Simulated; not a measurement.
Cn, configuration [Rn] 5f14 6d10 7s0.5 7p1.5 (fractional occupations, a model configuration).

Method: Dirac Kohn-Sham, BLYP, spin-unpolarised, spherical densities, finite nucleus; open shells are shared between the two j in proportion to 2j + 1; Fermi nuclear charge, rms radius 6.07 fm (estimated from 0.836 A^(1/3) + 0.57 fm); computed with a radial shooting solver on a logarithmic mesh with Libxc functionals.

Energy parts (eV):
| part | energy |
|---|---|
| total | -1288658.49 |
| kinetic | 1838960.18 |
| electron-nucleus | -3568058.60 |
| Hartree | 459620.87 |
| exchange-correlation | -19180.93 |

Orbitals (lengths in bohr, moments of r in powers of bohr):
orbital  occ.  eigenvalue (eV)       <r>       <r^4>
1s1/2       2        -191351.7  0.009826   6.254e-08
2s1/2       2        -38869.46   0.04027   7.490e-06
2p1/2       2        -37910.64   0.03121   3.884e-06
2p3/2       4        -27067.80   0.04461  0.00001172
3s1/2       2        -10405.76    0.1068   0.0002703
3p1/2       2        -9925.789   0.09861   0.0002171
3p3/2       4        -7306.023    0.1225   0.0004808
3d3/2       4        -6542.024    0.1044   0.0002890
3d5/2       6        -6094.261    0.1109   0.0003532
4s1/2       2        -2966.087    0.2292    0.005083
4p1/2       2        -2729.225    0.2245    0.004879
4p3/2       4        -1983.564    0.2681    0.009657
4d3/2       4        -1612.366    0.2595    0.009144
4d5/2       6        -1491.914    0.2711     0.01077
4f5/2       6        -1004.718    0.2503    0.008820
4f7/2       8        -969.3075    0.2557    0.009516
5s1/2       2        -766.0526    0.4538     0.07384
5p1/2       2        -659.8761    0.4609     0.08042
5p3/2       4        -446.6344    0.5466      0.1583
5d3/2       4        -291.3264    0.5783      0.2102
5d5/2       6        -261.1456    0.6040      0.2502
5f5/2       6         -78.4327    0.7032      0.5545
5f7/2       8         -72.1155    0.7203      0.6142
6s1/2       2        -137.8856    0.9308       1.308
6p1/2       2         -99.7637    0.9938       1.754
6p3/2       4         -55.9004     1.230       4.225
6d3/2       4         -13.3475     1.639       16.88
6d5/2       6         -10.0635     1.780       24.77
7s1/2     0.5         -11.9083     2.393       65.53
7p1/2     0.5          -4.7854     3.080       211.4
7p3/2       1          -1.9869     4.489        1031

The highest occupied level is 7p3/2 at -1.987 eV. The electron density at the nucleus is 3.499e+07 e/bohr^3. The density falls to 0.001 e/bohr^3 at r = 4.79 bohr.

Timing: the calculation behind this took 0.18 s of wall time on one thread (processor not recorded).
